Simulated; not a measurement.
Computed with an electronic-structure code on PBE0-D4/def2-TZVP structures; ΔE is electronic, products minus reactants. CCSD(T)/CBS is the MP2 limit (def2-TZVPP, def2-QZVPP) plus CCSD(T) − MP2 in def2-TZVPP, frozen cores. This one scheme is used for every species. Functionals use def2-TZVPP. HSE06 is defined as in plane-wave codes. Each species was taken in one conformer, which may not be the lowest.

Consider the ligand exchange at the Si–C bond: `ClC[SiH2]CCl` + CH₃OH → `CO[SiH2]CCl` + `CCl`.

Q: Is it downhill or uphill in electronic energy at CCSD(T)/CBS, and by how much? (Estimate.)

A: Computed: Downhill: ΔE = -98.5 kJ/mol.

Q: What do these levels give: HSE06-D4, BHLYP-D4, ωB97M-V, B2PLYP, PBE, PBE0, r2SCANh, RPA@PBE/def2-TZVPP, CCSD(T)/def2-SVP, SCS-MP2/def2-TZVPP, CCSD(T)/def2-TZVPP, CCSD/CBS(def2)? (Estimate.)

A: Computed: HSE06-D4 -91.8, BHLYP-D4 -107.5, ωB97M-V -98.4, B2PLYP -104.8, PBE -90.1, PBE0 -93.6, r2SCANh -100.2, RPA@PBE/def2-TZVPP -98.7, CCSD(T)/def2-SVP -92.5, SCS-MP2/def2-TZVPP -104.0, CCSD(T)/def2-TZVPP -99.3, CCSD/CBS(def2) -101.1 kJ/mol.

Largest T1 diagnostic among the species: 0.010.

The D4 term adds +3.1 kJ/mol with B3LYP and +1.7 kJ/mol with PBE0; it sums over pairs of atoms, weighted by their polarisabilities, and B3LYP, whose exchange is more repulsive, gets the larger term. From PBE to PBE0 (25 % exact exchange), in def2-TZVPP and without D4, ΔE moves by −3.5 kJ/mol.

B3LYP here is the variant with VWN-RPA as its local correlation; programs differ in this.

Wall-clock times of runs on species here (5 to 12 atoms): HSE06-D4/def2-TZVPP single point, 1.6 s on 2 threads; CCSD(T)/def2-SVP single point (4 runs), 0.45 to 5.5 s each on 2 to 4 threads; MP2/def2-QZVPP single point (2 runs), 24 to 36 s each on 4 threads; PBE0-D4/def2-TZVP vibrational analysis (4 runs), 16 s to 3.5 min each on 2 to 4 threads. They ran on Arm Neoverse V2 or Intel Xeon Platinum 8259CL (where recorded). Some hosts were shared with other jobs. The program was a development build.
